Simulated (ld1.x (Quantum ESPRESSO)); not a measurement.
## Pseudopotential generation for Ta (Z = 73): TM, PBEsol, fully relativistic.

The input file (ld1.x (Quantum ESPRESSO) 7.5):

```
&input
   title='Ta', zed=73., rel=2, dft='PBESOL', iswitch=3,
   config='[Xe] 4f14 5d3 5f-2 6s2 6p0', rel_dist='average',
   nld=7, rlderiv=2.75, eminld=-7.0, emaxld=5.0, deld=0.02
 /
 &inputp
   pseudotype=2, tm=.true., lloc=0,
   nlcc=.true., rcore=1.60,
   file_pseudopw='Ta.UPF', file_wfcaegen='ae.wfc', file_wfcncgen='nc.wfc', file_beta='beta', file_chi='chi'
 /
4
5P  2  1   6.00   0.00  1.90  1.90  0.0
5D  3  2   3.00   0.00  2.55  2.55  0.0
5F  4  3  -2.00  -0.05  2.35  2.35  0.0
5S  1  0   2.00   0.00  1.95  1.95  0.0
 &test
   configts(1)='5s2 5p6 5d3 6s2 6p0'
 /
```

Command:

```bash
ld1.x < Ta.in > Ta.out
```

The program printed (shortened: banner, matrices, multipoles, cross overlaps and the repeated all-electron block are left out):

```
Program LD1 v.7.5
     --------------------------- All-electron run ----------------------------

     Ta
     dirac relativistic calculation

     atomic number is 73.00
     dft =PBESOL   lsd =0 sic =0 latt =0  beta=0.20 tr2=1.0E-14
     Exchange-correlation= PBESOL
                           (   1   4  10   8   0   0   0)
     mesh =1273 r(mesh) = 100.43799 a.u. xmin = -7.00 dx = 0.01250
     1 Ry =  13.60569312 eV, c = 137.03599908

     n l j   nl                  e(Ry)          e(Ha)          e(eV)
     Spin orbit split results
     1 0 0.5 1S 1( 2.00)     -4943.1049     -2471.5525    -67254.3686
     2 0 0.5 2S 1( 2.00)      -848.7276      -424.3638    -11547.5279
     2 1 0.5 2P 1( 2.00)      -811.1208      -405.5604    -11035.8608
     2 1 1.5 2P 1( 4.00)      -717.8081      -358.9041     -9766.2771
     3 0 0.5 3S 1( 2.00)      -194.3992       -97.1996     -2644.9356
     3 1 0.5 3P 1( 2.00)      -177.6947       -88.8473     -2417.6595
     3 1 1.5 3P 1( 4.00)      -157.6086       -78.8043     -2144.3738
     4 0 0.5 4S 1( 2.00)       -39.6093       -19.8046      -538.9113
     4 1 0.5 4P 1( 2.00)       -32.7276       -16.3638      -445.2811
     4 1 1.5 4P 1( 4.00)       -28.0962       -14.0481      -382.2679
     3 2 1.5 3D 1( 4.00)      -129.4112       -64.7056     -1760.7291
     3 2 2.5 3D 1( 6.00)      -125.0352       -62.5176     -1701.1910
     5 0 0.5 5S 1( 2.00)        -5.3553        -2.6776       -72.8625
     5 1 0.5 5P 1( 2.00)        -3.3611        -1.6805       -45.7299
     5 1 1.5 5P 1( 4.00)        -2.7155        -1.3578       -36.9469
     4 2 1.5 4D 1( 4.00)       -16.7923        -8.3961      -228.4704
     4 2 2.5 4D 1( 6.00)       -15.9416        -7.9708      -216.8959
     4 3 2.5 4F 1( 6.00)        -1.8937        -0.9468       -25.7646
     4 3 3.5 4F 1( 8.00)        -1.7479        -0.8740       -23.7818
     5 2 1.5 5D 1( 1.20)        -0.2927        -0.1464        -3.9829
     5 2 2.5 5D 1( 1.80)        -0.2496        -0.1248        -3.3961
     6 0 0.5 6S 1( 2.00)        -0.4023        -0.2011        -5.4735
     6 1 0.5 6P 1( 0.00)        -0.1249        -0.0625        -1.6996
     6 1 1.5 6P 1( 0.00)        -0.0917        -0.0458        -1.2474
     Averaged results
     1 0     1S 1( 2.00)     -4943.1049     -2471.5525    -67254.3686
     2 0     2S 1( 2.00)      -848.7276      -424.3638    -11547.5279
     2 1     2P 1( 6.00)      -748.9124      -374.4562    -10189.4716
     3 0     3S 1( 2.00)      -194.3992       -97.1996     -2644.9356
     3 1     3P 1( 6.00)      -164.3039       -82.1520     -2235.4690
     4 0     4S 1( 2.00)       -39.6093       -19.8046      -538.9113
     4 1     4P 1( 6.00)       -29.6400       -14.8200      -403.2723
     3 2     3D 1(10.00)      -126.7856       -63.3928     -1725.0063
     5 0     5S 1( 2.00)        -5.3553        -2.6776       -72.8625
     5 1     5P 1( 6.00)        -2.9307        -1.4654       -39.8746
     4 2     4D 1(10.00)       -16.2818        -8.1409      -221.5257
     4 3     4F 1(14.00)        -1.8104        -0.9052       -24.6316
     5 2     5D 1( 3.00)        -0.2669        -0.1334        -3.6308
     5 3     5F 1( 0.00)        -0.2299        -0.1149        -3.1277
     6 0     6S 1( 2.00)        -0.4023        -0.2011        -5.4735
     6 1     6P 1( 0.00)        -0.1028        -0.0514        -1.3982

     final scf error:  9.6E-15 reached in  27 iterations

     Etot =  -31242.464998 Ry,  -15621.232499 Ha, -425075.391174 eV

     Ekin =   35077.247320 Ry,   17538.623660 Ha,  477250.262633 eV
     Encl =  -77940.361650 Ry,  -38970.180825 Ha,-1060432.642503 eV
     Eh   =   12245.900699 Ry,    6122.950349 Ha,  166613.966920 eV
     Exc  =    -625.251367 Ry,    -312.625683 Ha,   -8506.978224 eV

     normalization and overlap integrals

     s(1S/1S) =  1.000000  <r> =   0.0187  <r2> =    0.0005  r(max) =   0.0116
     s(2S/2S) =  1.000000  <r> =   0.0783  <r2> =    0.0073  r(max) =   0.0670
     s(2P/2P) =  1.000000  <r> =   0.0649  <r2> =    0.0052  r(max) =   0.0503
     s(2P/2P) =  1.000000  <r> =   0.0727  <r2> =    0.0064  r(max) =   0.0570
     s(3S/3S) =  1.000000  <r> =   0.2044  <r2> =    0.0479  r(max) =   0.1891
     s(3P/3P) =  1.000000  <r> =   0.1943  <r2> =    0.0440  r(max) =   0.1776
     s(3P/3P) =  1.000000  <r> =   0.2089  <r2> =    0.0506  r(max) =   0.1915
     s(4S/4S) =  1.000000  <r> =   0.4587  <r2> =    0.2379  r(max) =   0.4315
     s(4P/4P) =  1.000000  <r> =   0.4645  <r2> =    0.2459  r(max) =   0.4315
     s(4P/4P) =  1.000000  <r> =   0.4977  <r2> =    0.2820  r(max) =   0.4593
     s(3D/3D) =  1.000000  <r> =   0.1830  <r2> =    0.0393  r(max) =   0.1491
     s(3D/3D) =  1.000000  <r> =   0.1875  <r2> =    0.0412  r(max) =   0.1529
     s(5S/5S) =  1.000000  <r> =   1.1008  <r2> =    1.3634  r(max) =   0.9847
     s(5P/5P) =  1.000000  <r> =   1.2202  <r2> =    1.6907  r(max) =   1.0613
     s(5P/5P) =  1.000000  <r> =   1.3279  <r2> =    2.0055  r(max) =   1.1440
     s(4D/4D) =  1.000000  <r> =   0.5166  <r2> =    0.3097  r(max) =   0.4536
     s(4D/4D) =  1.000000  <r> =   0.5281  <r2> =    0.3235  r(max) =   0.4651
     s(4F/4F) =  1.000000  <r> =   0.6340  <r2> =    0.5116  r(max) =   0.4369
     s(4F/4F) =  1.000000  <r> =   0.6450  <r2> =    0.5309  r(max) =   0.4424
     s(5D/5D) =  1.000000  <r> =   2.1897  <r2> =    5.9129  r(max) =   1.5443
     s(5D/5D) =  1.000000  <r> =   2.3008  <r2> =    6.5648  r(max) =   1.6033
     s(6S/6S) =  1.000000  <r> =   3.2869  <r2> =   12.3259  r(max) =   2.7789
     s(6P/6P) =  1.000000  <r> =   4.5339  <r2> =   24.0682  r(max) =   3.6130
     s(6P/6P) =  1.000000  <r> =   5.0617  <r2> =   30.1044  r(max) =   3.9434

     ------------------------ End of All-electron run ------------------------

     --------------------- Generating NC pseudopotential ---------------------

      Generating local pot.: lloc=0, matching radius rcloc =   1.9500

      Computing core charge for nlcc:

       r > 1.60 : true rho core
       r < 1.60 : rho core = a sin(br)/r    a=   1.11  b=   1.62

      Integrated core pseudo-charge :   3.31

     Fully relativistic calculation: |psi|^2

     Wfc 5P LC norm =  0.99967624 SC norm =  0.00032373 missing  0.00000003

     Wfc 5P LC norm =  0.99972421 SC norm =  0.00027563 missing  0.00000016

     Wfc 5D LC norm =  0.99989231 SC norm =  0.00010766 missing  0.00000002

     Wfc 5D LC norm =  0.99990176 SC norm =  0.00009459 missing  0.00000365

      Wfc   5P  rcut= 1.886  Using Troullier-Martins method

      Wfc   5P  rcut= 1.886  Using Troullier-Martins method

      Wfc   5D  rcut= 2.546  Using Troullier-Martins method

      Wfc   5D  rcut= 2.546  Using Troullier-Martins method

      Wfc   5F  rcut= 2.362  Using Troullier-Martins method

      Wfc   5F  rcut= 2.362  Using Troullier-Martins method

     ------------------- End of pseudopotential generation -------------------

     Computing logarithmic derivative in   2.76160

       Warning: n=2, l=1 expected 0 nodes, found 1
       Setting wfc to zero for this iteration
       (This warning will only be printed once per wavefunction)

       Warning: n=3, l=2 expected 0 nodes, found 1
       Setting wfc to zero for this iteration
       (This warning will only be printed once per wavefunction)

       Warning: n=2, l=0 expected 1 nodes, found 2
       Setting wfc to zero for this iteration
       (This warning will only be printed once per wavefunction)

     Message from routine run_pseudo:
     Warning: convergence not achieved
     Computing logarithmic derivative in   2.76160
     Computing the partial wave expansion
       no projector for channel:   0
     R is outside the sphere for l=    1 j= 0.50
     R is outside the sphere for l=    1 j= 1.50
     R is outside the sphere for l=    2 j= 1.50
     R is outside the sphere for l=    2 j= 2.50
     R is outside the sphere for l=    3 j= 2.50
     R is outside the sphere for l=    3 j= 3.50

     ---------------------- Testing the pseudopotential ----------------------

     Ta
     dirac relativistic calculation

     atomic number is 73.00   valence charge is 13.00
     dft =PBESOL   lsd =0 sic =0 latt =0  beta=0.20 tr2=1.0E-14
     mesh =1273 r(mesh) = 100.43799 xmin = -7.00 dx = 0.01250

     n l  j  nl             e AE (Ry)       e PS (Ry)    De AE-PS (Ry)
     1 0 0.5 5S   1( 2.00)       -5.35530       -6.09527        0.73997  !
     2 1 0.5 5P   1( 2.00)       -3.36108       -4.07318        0.71210  !
     2 1 1.5 5P   1( 4.00)       -2.71555       -3.41167        0.69612  !
     3 2 1.5 5D   1( 1.20)       -0.29274       -0.87398        0.58124  !
     3 2 2.5 5D   1( 1.80)       -0.24961       -0.81876        0.56916  !
     2 0 0.5 6S   1( 2.00)       -0.40229       -0.19026       -0.21203  !
     3 1 0.5 6P   1( 0.00)       -0.12492       -0.06343       -0.06150  !
     3 1 1.5 6P   1( 0.00)       -0.09168       -0.03542       -0.05627  !

     eps = 8.6E-13  iter =201

     Etot =  -31242.464998 Ry,  -15621.232499 Ha, -425075.391174 eV
     Etotps =  -123.089853 Ry,     -61.544927 Ha,   -1674.722770 eV

     Ekin =      35.561817 Ry,      17.780909 Ha,     483.843175 eV
     Encl =    -231.471290 Ry,    -115.735645 Ha,   -3149.327342 eV
     Ehrt =      87.769204 Ry,      43.884602 Ha,    1194.160855 eV
     Ecxc =     -15.951284 Ry,      -7.975642 Ha,    -217.028275 eV
     (Ecc =      -1.565625 Ry,      -0.782813 Ha,     -21.301417 eV)
     Epseu=       1.001700 Ry,       0.500850 Ha,      13.628818 eV

     ---------------------- End of pseudopotential test ----------------------
```

A Bessel basis up to 400 Ry misses an occupied level by 0.59 Ry, so cutoffs and ghosts were not judged. The potential misses its own reference levels by up to 10.1 eV, so it is not fit for use. ld1.x takes every shell without a wave as core, so the model core holds the 6s electrons as well and exchange and correlation see them twice. This cancels in the reference configuration, but the file is broken for other ones, and its errors say nothing about a proper core correction.

Generation and configuration tests took about 8.3 s on one core of a shared server CPU.
